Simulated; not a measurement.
H$_{8}$Al$_{2}$N$_{2}$, singlet, geometry from GFN2-xTB (such geometries of metal compounds can be far from the true shape); CCSD/3-21G run with an electronic-structure code.

Input for the program:
Input:
```yaml
crystal:
  periodic: [false, false, false]
  atoms:
    - {symbol: Al, position_ang: [1.39949262, -0.05426452, -0.08274767]}
    - {symbol: Al, position_ang: [-1.40111395, 0.05296653, -0.04945354]}
    - {symbol: N, position_ang: [0.05337804, 1.37265643, 0.06906683]}
    - {symbol: H, position_ang: [0.07660763, 2.17480882, -0.56043430]}
    - {symbol: H, position_ang: [0.07974619, 1.76790285, 1.01410143]}
    - {symbol: H, position_ang: [2.23319363, -0.07263054, 1.22511740]}
    - {symbol: H, position_ang: [2.02818604, -0.09276494, -1.49292128]}
    - {symbol: N, position_ang: [-0.05133783, -1.37102310, 0.09728935]}
    - {symbol: H, position_ang: [-0.08980404, -2.18537348, -0.51558383]}
    - {symbol: H, position_ang: [-0.05442858, -1.74763430, 1.05026356]}
    - {symbol: H, position_ang: [-2.20249696, 0.09720542, 1.27784972]}
    - {symbol: H, position_ang: [-2.06420809, 0.06392672, -1.44427014]}
basis:
  gaussian:
    orbitals: 3-21G.json
magnetization: {spin_polarized: false}
correlation: {method: ccsd}
accuracy: high
```
The basis file holds 3-21G in the JSON format of the Basis Set Exchange.

The log (banner, timings and long lists left out):

```
Functional definition: HF
1538 factors; integrals over basis functions are off by at most 6.1e-9 eV
mean field evaluation 1: about -16168.1175 eV, gradient 3.3e1 eV
mean field evaluation 2: about -16168.4630 eV, gradient 3.4e1 eV
mean field evaluation 4: about -16170.9489 eV, gradient 2.5e0 eV
mean field evaluation 8: about -16170.9760 eV, gradient 5.1e-2 eV
mean field evaluation 16: about -16170.9760 eV, gradient 2.9e-8 eV
mean field -16170.97600978 eV, -594.2724072782 hartree, gradient 2.9e-8 eV, S^2 0.000000; 0 other end points of the search recorded, 0 dependent functions left out
12 core orbitals not correlated
reference -16170.97600978 eV, -594.2724072782 hartree; 12, 12 occupied and 36, 36 virtual orbitals, 1538 factors
second order -8.03991217 eV of doubles, -0.00000000 eV of singles
cycle   1  -8.63539058 eV  change   -6.0e-1 eV  update   8.2e-2
cycle   2  -9.05748193 eV  change   -4.2e-1 eV  update   2.9e-2
cycle   3  -9.11610491 eV  change   -5.9e-2 eV  update   8.7e-3
cycle   4  -9.11354575 eV  change    2.6e-3 eV  update   1.9e-3
cycle   5  -9.11390198 eV  change   -3.6e-4 eV  update   5.6e-4
cycle   6  -9.11385209 eV  change    5.0e-5 eV  update   1.4e-4
cycle   7  -9.11380896 eV  change    4.3e-5 eV  update   3.8e-5
cycle   8  -9.11381554 eV  change   -6.6e-6 eV  update   1.1e-5
cycle   9  -9.11381415 eV  change    1.4e-6 eV  update   2.7e-6
cycle  10  -9.11381268 eV  change    1.5e-6 eV  update   8.3e-7
cycle  11  -9.11381302 eV  change   -3.4e-7 eV  update   2.7e-7
cycle  12  -9.11381301 eV  change    1.1e-8 eV  update   7.8e-8
cycle  13  -9.11381307 eV  change   -5.6e-8 eV  update   3.2e-8
cycle  14  -9.11381309 eV  change   -2.7e-8 eV  update   1.8e-8
cycle  15  -9.11381246 eV  change    6.3e-7 eV  update   1.0e-7
cycle  16  -9.11381235 eV  change    1.1e-7 eV  update   2.8e-8
cycle  17  -9.11381231 eV  change    4.6e-8 eV  update   8.6e-9
cycle  18  -9.11381230 eV  change    9.2e-9 eV  update   2.7e-9
cycle  19  -9.11381230 eV  change   2.6e-10 eV  update  7.0e-10
Total energy: -16180.08982208 eV, -594.6073337026 hartree
```
